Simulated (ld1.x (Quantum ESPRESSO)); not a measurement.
**Pseudopotential generation for hafnium (Hf): ultrasoft, PW91, scalar-relativistic.**

```
Element                 : hafnium
Generator               : ld1.x (Quantum ESPRESSO) 7.5
Type                    : ultrasoft
Functional              : PW91
Relativity              : scalar-relativistic
Frozen core             : [Xe]
Valence charge          : 18
Reference configuration : 4f14 5d2 6s1 6p0 (charge +1)
Partial waves           : 6s (bound): rcut 1.85, rcutus 2.55 bohr; 6s channel at -0.5 Ry: rcut 1.85, rcutus 2.55 bohr; 6p (bound, empty): rcut 3.20, rcutus 3.80 bohr; 6p channel at 3.45 Ry: rcut 3.20, rcutus 3.80 bohr; 5d (bound): rcut 1.40, rcutus 1.80 bohr; 5d channel at 4.5 Ry: rcut 1.40, rcutus 1.80 bohr; 4f (bound): rcut 0.95, rcutus 1.25 bohr; 4f channel at -1.2 Ry: rcut 0.95, rcutus 1.25 bohr
Local potential         : all-electron potential smoothed inside 1.05 bohr (lloc = -1)
Core correction         : none
Augmentation charge     : PSQ, radius 0.75 bohr
```

All-electron outer shells of the reference configuration (PW91, scalar-relativistic, ld1.x):

```
shell  level (eV)  outermost node (bohr)  outermost maximum (bohr)
   5s      -74.02                   0.55                      1.01
   5p      -42.58                   0.60                      1.16
   4f      -23.84                      –                      0.45
   6s      -11.03                   1.36                      2.78
   5d       -9.27                   0.67                      1.67
   6p       -6.41                   1.64                      3.62
```

Task: Does the generator finish with these settings?

Result: Yes, a potential is produced and its reference levels are reproduced.

Task: What does a ghost test show?

Result: Ghost states, extra bound levels that the all-electron valence spectrum of the same l lacks: s at -400.9 eV, s at -37.0 eV (p not tested). A true bound ghost makes a file unfit for plane-wave use.

Task: Is the overlap operator S = 1 + Σ q|β⟩⟨β| positive definite (Bessel basis up to 400 Ry)?

Result: No: its lowest eigenvalue is -0.338, in the p channel, so the generalised eigenproblem breaks down once the basis is large enough.

Test run stopped at test 1 of 7 (negative rho).

Its overlap operator is not positive definite in a basis up to 400 Ry (lowest eigenvalue p -0.34), so the file is unfit for use: the generalised eigenproblem breaks down once the basis is large enough, and its test numbers describe a broken file.

Run time: the calculation behind this took 1.3 s on one thread (processor not recorded).
